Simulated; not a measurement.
Spin polarisation of the 4f11 shell in Ho. Start: [Xe] 4f(up 5.5, down 5.5) 6s2; electrons of 4f are moved from spin down to spin up, other shells keep equal spins. Method: scalar-relativistic Kohn-Sham, PBE, spin-polarised, spherical densities, point nucleus; computed with a radial shooting solver on a logarithmic mesh with Libxc functionals. Estimate the energy gained and the exchange splitting at a moment of 3 Bohr magnetons.

Answer. At moment 3 the spin-polarisation energy is -1.673 eV and the 4f exchange splitting 2.227 eV, that is 0.742 eV per Bohr magneton; E = -I m^2/4 would give I = 0.743 eV.

Cost: of two timed runs behind this, the shorter took 0.32 s of wall time and the longer 0.33 s, on one thread (processor not recorded).
